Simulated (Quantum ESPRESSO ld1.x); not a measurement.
ld1.x (Quantum ESPRESSO 7.5) input

```
 &input
    zed=88.0,
    iswitch=1,
    rel=1,
    lsd=1,
    dft='PW',
    config='[Rn] 7s1',
    dx=0.01,
    rmax=200,
    verbosity='high',
    prefix='ld1',
    max_out_wfc=37,
    file_charge='ld1.rho',
 /
```

Command: `OMP_NUM_THREADS=1 ld1.x < ld1.in > ld1.out`

Output:

```
     Program LD1 v.7.5 starts

     --------------------------- All-electron run ----------------------------

     scalar relativistic calculation

     atomic number is 88.00
     dft =PW   lsd =1 sic =0 latt =0  beta=0.20 tr2=1.0E-14
     Exchange-correlation= PW
                           (   1   4   0   0   0   0   0)
     mesh =1779 r(mesh) = 200.87106 a.u. xmin = -8.00 dx = 0.01000
     1 Ry =  13.60569312 eV, c = 137.03599908

     n l     nl                  e(Ry)          e(Ha)          e(eV)
     1 0     1S 1( 1.00)   -7656.427704839   -3828.213852420-104171.0057704
     2 0     2S 1( 1.00)   -1407.512026281    -703.756013140 -19150.1766965
     2 1     2P 1( 3.00)   -1185.917085833    -592.958542917 -16135.2239392
     3 0     3S 1( 1.00)    -349.431084839    -174.715542419  -4754.2521079
     3 1     3P 1( 3.00)    -287.217366132    -143.608683066  -3907.7913432
     4 0     4S 1( 1.00)     -85.985092089     -42.992546044  -1169.8867761
     4 1     4P 1( 3.00)     -65.634747714     -32.817373857   -893.0062356
     3 2     3D 1( 5.00)    -229.582707964    -114.791353982  -3123.6318709
     5 0     5S 1( 1.00)     -18.252241631      -9.126120816   -248.3343984
     5 1     5P 1( 3.00)     -12.155364348      -6.077682174   -165.3821571
     4 2     4D 1( 5.00)     -43.940388721     -21.970194361   -597.8394446
     6 0     6S 1( 1.00)      -3.008756507      -1.504378254    -40.9362177
     5 2     5D 1( 5.00)      -5.514512659      -2.757256329    -75.0287670
     4 3     4F 1( 7.00)     -20.475178459     -10.237589229   -278.5789947
     6 1     6P 1( 3.00)      -1.647184686      -0.823592343    -22.4110893
     7 0     7S 1( 1.00)      -0.601870040      -0.300935020     -8.1888591
     1 0     1S 2( 1.00)   -7656.427166898   -3828.213583449-104170.9984514
     2 0     2S 2( 1.00)   -1407.511731695    -703.755865848 -19150.1726885
     2 1     2P 2( 3.00)   -1185.916826391    -592.958413195 -16135.2204093
     3 0     3S 2( 1.00)    -349.430789525    -174.715394763  -4754.2480900
     3 1     3P 2( 3.00)    -287.217076065    -143.608538033  -3907.7873966
     4 0     4S 2( 1.00)     -85.984653364     -42.992326682  -1169.8808070
     4 1     4P 2( 3.00)     -65.634265713     -32.817132856   -892.9996776
     3 2     3D 2( 5.00)    -229.582429255    -114.791214627  -3123.6280789
     5 0     5S 2( 1.00)     -18.251198869      -9.125599434   -248.3202109
     5 1     5P 2( 3.00)     -12.154033928      -6.077016964   -165.3640558
     4 2     4D 2( 5.00)     -43.939861143     -21.969930571   -597.8322666
     6 0     6S 2( 1.00)      -3.004705824      -1.502352912    -40.8811054
     5 2     5D 2( 5.00)      -5.512524340      -2.756262170    -75.0017145
     4 3     4F 2( 7.00)     -20.474635988     -10.237317994   -278.5716141
     6 1     6P 2( 3.00)      -1.637912775      -0.818956388    -22.2849386
     7 0     7S 2( 0.00)      -0.557750659      -0.278875330     -7.5885843

     final scf error:  5.8E-15 reached in  25 iterations

     Etot =  -49922.655218 Ry,  -24961.327609 Ha, -679232.326785 eV
     Total magnetization:    1.00 Bohr mag.

     Ekin =   57746.979235 Ry,   28873.489618 Ha,  785687.678257 eV
     Encl = -125588.911000 Ry,  -62794.455500 Ha,-1708724.182714 eV
     Eh   =   18766.145411 Ry,    9383.072706 Ha,  255326.415570 eV
     Exc  =    -846.868865 Ry,    -423.434433 Ha,  -11522.237898 eV

     normalization and overlap integrals

     s(1S/1S) =  1.000000  <r> =   0.0146  <r2> =    0.0003  r(max) =   0.0088
     s(1S/2S) = -0.048484
     s(1S/3S) = -0.021237
     s(1S/4S) = -0.010712
     s(1S/5S) = -0.005234
     s(1S/6S) = -0.002240
     s(1S/7S) = -0.000821
     s(2S/2S) =  1.000000  <r> =   0.0612  <r2> =    0.0045  r(max) =   0.0514
     s(2S/3S) = -0.013881
     s(2S/4S) = -0.006660
     s(2S/5S) = -0.003217
     s(2S/6S) = -0.001373
     s(2S/7S) = -0.000503
     s(2P/2P) =  1.000000  <r> =   0.0564  <r2> =    0.0039  r(max) =   0.0438
     s(2P/3P) = -0.010592
     s(2P/4P) = -0.004835
     s(2P/5P) = -0.002217
     s(2P/6P) = -0.000835
     s(3S/3S) =  1.000000  <r> =   0.1579  <r2> =    0.0285  r(max) =   0.1455
     s(3S/4S) = -0.004922
     s(3S/5S) = -0.002287
     s(3S/6S) = -0.000969
     s(3S/7S) = -0.000354
     s(3P/3P) =  1.000000  <r> =   0.1612  <r2> =    0.0301  r(max) =   0.1470
     s(3P/4P) = -0.004071
     s(3P/5P) = -0.001797
     s(3P/6P) = -0.000672
     s(4S/4S) =  1.000000  <r> =   0.3440  <r2> =    0.1335  r(max) =   0.3271
     s(4S/5S) = -0.001654
     s(4S/6S) = -0.000684
     s(4S/7S) = -0.000249
     s(4P/4P) =  1.000000  <r> =   0.3690  <r2> =    0.1546  r(max) =   0.3474
     s(4P/5P) = -0.001326
     s(4P/6P) = -0.000486
     s(3D/3D) =  1.000000  <r> =   0.1463  <r2> =    0.0250  r(max) =   0.1204
     s(3D/4D) = -0.002992
     s(3D/5D) = -0.001138
     s(5S/5S) =  1.000000  <r> =   0.7309  <r2> =    0.5974  r(max) =   0.6857
     s(5S/6S) = -0.000438
     s(5S/7S) = -0.000158
     s(5P/5P) =  1.000000  <r> =   0.8254  <r2> =    0.7653  r(max) =   0.7654
     s(5P/6P) = -0.000303
     s(4D/4D) =  1.000000  <r> =   0.3845  <r2> =    0.1702  r(max) =   0.3509
     s(4D/5D) = -0.000933
     s(6S/6S) =  1.000000  <r> =   1.6697  <r2> =    3.1192  r(max) =   1.5108
     s(6S/7S) = -0.000083
     s(5D/5D) =  1.000000  <r> =   0.9962  <r2> =    1.1308  r(max) =   0.8804
     s(4F/4F) =  1.000000  <r> =   0.3877  <r2> =    0.1773  r(max) =   0.3081
     s(6P/6P) =  1.000000  <r> =   2.0881  <r2> =    4.9194  r(max) =   1.8270
     s(7S/7S) =  1.000000  <r> =   4.2308  <r2> =   19.9580  r(max) =   3.7911
     s(1S/1S) =  1.000000  <r> =   0.0146  <r2> =    0.0003  r(max) =   0.0088
     s(1S/2S) = -0.048484
     s(1S/3S) = -0.021237
     s(1S/4S) = -0.010712
     s(1S/5S) = -0.005234
     s(1S/6S) = -0.002241
     s(1S/7S) = -0.000823
     s(2S/2S) =  1.000000  <r> =   0.0612  <r2> =    0.0045  r(max) =   0.0514
     s(2S/3S) = -0.013881
     s(2S/4S) = -0.006660
     s(2S/5S) = -0.003217
     s(2S/6S) = -0.001374
     s(2S/7S) = -0.000504
     s(2P/2P) =  1.000000  <r> =   0.0564  <r2> =    0.0039  r(max) =   0.0438
     s(2P/3P) = -0.010592
     s(2P/4P) = -0.004835
     s(2P/5P) = -0.002217
     s(2P/6P) = -0.000840
     s(3S/3S) =  1.000000  <r> =   0.1579  <r2> =    0.0285  r(max) =   0.1455
     s(3S/4S) = -0.004922
     s(3S/5S) = -0.002287
     s(3S/6S) = -0.000970
     s(3S/7S) = -0.000355
     s(3P/3P) =  1.000000  <r> =   0.1612  <r2> =    0.0301  r(max) =   0.1470
     s(3P/4P) = -0.004071
     s(3P/5P) = -0.001797
     s(3P/6P) = -0.000676
     s(4S/4S) =  1.000000  <r> =   0.3440  <r2> =    0.1335  r(max) =   0.3271
     s(4S/5S) = -0.001654
     s(4S/6S) = -0.000685
     s(4S/7S) = -0.000250
     s(4P/4P) =  1.000000  <r> =   0.3690  <r2> =    0.1546  r(max) =   0.3474
     s(4P/5P) = -0.001326
     s(4P/6P) = -0.000488
     s(3D/3D) =  1.000000  <r> =   0.1463  <r2> =    0.0250  r(max) =   0.1204
     s(3D/4D) = -0.002992
     s(3D/5D) = -0.001138
     s(5S/5S) =  1.000000  <r> =   0.7309  <r2> =    0.5974  r(max) =   0.6857
     s(5S/6S) = -0.000439
     s(5S/7S) = -0.000158
     s(5P/5P) =  1.000000  <r> =   0.8254  <r2> =    0.7652  r(max) =   0.7654
     s(5P/6P) = -0.000304
     s(4D/4D) =  1.000000  <r> =   0.3845  <r2> =    0.1702  r(max) =   0.3509
     s(4D/5D) = -0.000933
     s(6S/6S) =  1.000000  <r> =   1.6677  <r2> =    3.1105  r(max) =   1.5108
     s(6S/7S) = -0.000083
     s(5D/5D) =  1.000000  <r> =   0.9961  <r2> =    1.1305  r(max) =   0.8804
     s(4F/4F) =  1.000000  <r> =   0.3877  <r2> =    0.1772  r(max) =   0.3081
     s(6P/6P) =  1.000000  <r> =   2.0762  <r2> =    4.8567  r(max) =   1.8270
     s(7S/7S) =  1.000000  <r> =   4.2582  <r2> =   20.3042  r(max) =   3.7911

     ------------------------ End of All-electron run ------------------------
```

Run on one thread of a shared host, so times are rough (Intel(R) Xeon(R) Processor @ 2.60GHz): 0.69 s of CPU time, 2.3 s wall, 25 iterations on 1779 mesh points.
